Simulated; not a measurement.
Species: Ca3+. Configuration: [Ne] 3s2 3p5. Calculated with a radial shooting solver on a logarithmic mesh with Libxc functionals: non-relativistic Kohn-Sham, TASK exchange with Perdew-Wang LDA correlation, spin-polarised, spherical densities, point nucleus; open shells are filled with parallel spins first; meta-GGA in the generalised Kohn-Sham scheme.

X-ray form factor f0, the Fourier transform of the density (f0(0) = 17):

| sin(theta)/lambda (1/angstrom) | f0 (electrons) |
|---|---|
| 0.05 | 16.772 |
| 0.1 | 16.124 |
| 0.15 | 15.152 |
| 0.2 | 13.987 |
| 0.25 | 12.761 |
| 0.3 | 11.584 |
| 0.4 | 9.623 |
| 0.5 | 8.277 |
| 0.6 | 7.389 |
| 0.8 | 6.205 |
| 1 | 5.176 |
| 1.25 | 3.973 |
| 1.5 | 3.009 |
| 2 | 1.893 |

Cost: the run behind this took 0.11 s of wall time on one thread of Intel Xeon Platinum 8375C. The host was shared, so the time is rough.
